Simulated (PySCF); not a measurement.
Here is a job for PySCF.
```python
from pyscf import gto, scf, dft

mol = gto.Mole()
mol.atom = '''
    As   -0.00000000   -0.00000000   -1.04699221
    As    0.00000000    0.00000000    1.04699221
'''
mol.basis = '6-31g'
mol.verbose = 4
mol.build()

mf = dft.RKS(mol)
mf.xc = 'pbe'
mf.kernel()
```

Problem. What does this run give for the number of basis functions, nuclear repulsion energy, HOMO-LUMO gap, HOMO energy, Mulliken (on the basis functions themselves) charges in atom order, dipole moment?

Solution. 
```yaml
number_of_basis_functions: 54
nuclear_repulsion_energy: 275.2045 Eh
HOMO-LUMO gap: 3.34 eV
HOMO energy: -6.76 eV
Mulliken (on the basis functions themselves) charges in atom order: As1 0.00, As2 0.00
dipole_moment: 0.00 D
```
